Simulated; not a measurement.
Fractional charge and spin in the 7s shell of meitnerium: the spin-up occupation runs from 0 to 1 and the spin-down occupation from 0 to 1; the fullest corner is Mt, [Rn] 5f14 6d(up 3.5, down 3.5) 7s(up 1, down 1). Method: scalar-relativistic Kohn-Sham, PBE, spin-polarised, spherical densities, finite nucleus; Fermi nuclear charge, rms radius of each element as measured or else 0.836 A^(1/3) + 0.57 fm; computed with a radial shooting solver on a logarithmic mesh with Libxc functionals. Energy (eV) above the fullest corner. The planes named below are the two flat planes that join the four corners, with an edge along up + down = one added electron.

down \ up,0,0.25,0.5,0.75,1
0,31.572,25.846,20.619,15.886,11.641
0.25,25.846,20.667,15.980,11.776,8.050
0.5,20.619,15.980,11.821,8.137,4.919
0.75,15.886,11.776,8.137,4.960,2.238
1,11.641,8.050,4.919,2.238,0.000

Corners above the fullest one (they belong to Mt+ and the next ion): (up 1, down 0) 11.641 eV, (up 0, down 1) 11.641 eV, (up 0, down 0) 31.572 eV. With half an added electron in each spin the energy lies 0.180 eV from the planes, and with half an added electron in spin up alone -0.988 eV. The planes are only a guide here: the flat-plane condition holds for ground states with one frontier orbital, while this shell lies below other occupied shells, so the corners above the fullest one are inner-hole states and not the ground states of those ions.

Cost: 15 timed runs behind this needed 0.3 to 0.46 s of wall time each (median 0.33 s), on one thread (processor not recorded).
